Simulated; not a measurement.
Values are calculated unless marked as measured or tabulated.
Species: the neptunium ion Np+. Configuration: [Rn] 5f4 6d1 7s1. Level of theory: scalar-relativistic Kohn-Sham, BLYP, spin-unpolarised, spherical densities, finite nucleus; Fermi nuclear charge, rms radius 5.7436 fm (a radial shooting solver on a logarithmic mesh with Libxc functionals).

Radial electron density D(r) = 4 pi r^2 rho(r):

r (bohr)  D(r) (e/bohr)
0.001438          36.71
0.001688          44.32
0.001981          53.05
0.002343          63.40
0.00275           74.26
0.003253          86.40
0.003817          98.22
0.004515          110.2
0.005299          120.3
0.006218          128.4
0.007356          133.5
0.008632          134.8
0.01021           132.2
0.01198           127.2
0.01418           121.3
0.01663           118.3
0.01952           120.7
0.02309           131.2
0.0271            147.9
0.03206           167.4
0.03762           180.7
0.0445            182.3
0.05222           171.1
0.06128           154.7
0.07249           145.1
0.08507           151.5
0.1006            168.6
0.1181            176.8
0.1397            161.8
0.1639            132.0
0.1924            110.5
0.2276            112.6
0.2671            125.7
0.3159            123.4
0.3707            98.29
0.4386            65.72
0.5146            47.21
0.6039            41.59
0.7144            38.12
0.8384            30.95
0.9918            22.02
1.164             15.90
1.377             12.12
1.616             9.349
1.896             6.568
2.243             3.988
2.632             2.287
3.113             1.273
3.654            0.7525
4.322            0.4188
5.072            0.2093
5.952           0.08444
7.041           0.02426
8.262          0.005342
9.774         0.0007387

D(r) has 4 maxima, at r = 0.00843, 0.0417, 0.116, 0.287 bohr, and minima at 0.0170, 0.0737, 0.205 bohr, inside which lie 1.84, 10.84, 30.09 electrons.

Cost: the run behind this took 0.19 s on one thread (processor not recorded).
